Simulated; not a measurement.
Species: Np V. Configuration: [Rn] 5f2.75 6f0.25 (fractional occupations, a model configuration).

Calculated with a radial shooting solver on a logarithmic mesh with Libxc functionals: Dirac Kohn-Sham, PBE, spin-unpolarised, spherical densities, finite nucleus; open shells fill j = l - 1/2 first; Fermi nuclear charge, rms radius 5.7436 fm.

Energy parts (eV):
| part | energy |
|---|---|
| total | -785244.53 |
| kinetic | 965866.01 |
| electron-nucleus | -2026585.76 |
| Hartree | 288719.26 |
| exchange-correlation | -13244.04 |

Orbitals (lengths in bohr, moments of r in powers of bohr; <r^-3> diverges for s and p1/2):
orbital,occ.,eigenvalue (eV),<1/r>,<r^-3>,<r>,<r^2>
1s1/2,2,-118776.2,124.8,-,0.01344,0.0002542
2s1/2,2,-22310.43,31.65,-,0.05562,0.003737
2p1/2,2,-21546.31,31.64,-,0.04494,0.002566
2p3/2,4,-17507.79,23.08,36750,0.05531,0.003729
3s1/2,2,-5684.088,11.51,-,0.1448,0.02417
3p1/2,2,-5331.094,11.42,-,0.1359,0.02167
3p3/2,4,-4397.984,9.158,9159,0.1546,0.02778
3d3/2,4,-3832.236,9.062,1632,0.1332,0.02082
3d5/2,6,-3643.985,8.610,1248,0.1387,0.02244
4s1/2,2,-1489.348,4.934,-,0.3146,0.1119
4p1/2,2,-1328.707,4.827,-,0.3126,0.1113
4p3/2,4,-1084.078,4.050,2430,0.3493,0.1386
4d3/2,4,-826.5375,3.871,407.0,0.3456,0.1376
4d5/2,6,-781.6739,3.712,302.8,0.3565,0.1463
4f5/2,6,-443.1187,3.449,75.23,0.3448,0.1391
4f7/2,8,-431.3149,3.390,70.31,0.3501,0.1433
5s1/2,2,-365.1843,2.198,-,0.6534,0.4773
5p1/2,2,-302.0920,2.088,-,0.6784,0.5168
5p3/2,4,-243.2919,1.800,582.5,0.7568,0.6426
5d3/2,4,-150.2538,1.581,81.38,0.8430,0.8063
5d5/2,6,-141.4400,1.522,59.75,0.8702,0.8592
6s1/2,2,-88.1665,0.9489,-,1.409,2.209
6p1/2,2,-68.9999,0.8542,-,1.547,2.675
6p3/2,4,-58.2019,0.7428,105.1,1.740,3.378
5f5/2,2.75,-43.6739,1.044,7.511,1.252,1.861
5f7/2,0,-42.5510,1.022,6.900,1.277,1.936
6f5/2,0.25,-16.4520,0.3172,0.7468,4.012,18.06
6f7/2,0,-16.3388,0.3149,0.7125,4.049,18.39

The highest occupied level is 6f5/2 at -16.452 eV. The configuration is held as typed, so some empty levels lie below it. Summed over all electrons, <r^2> = 50.71 bohr^2, which gives a Langevin (diamagnetic) susceptibility term of -40.2 x 10^-6 cm^3/mol.

Run time: the calculation behind this took 0.24 s of wall time on one thread (processor not recorded).
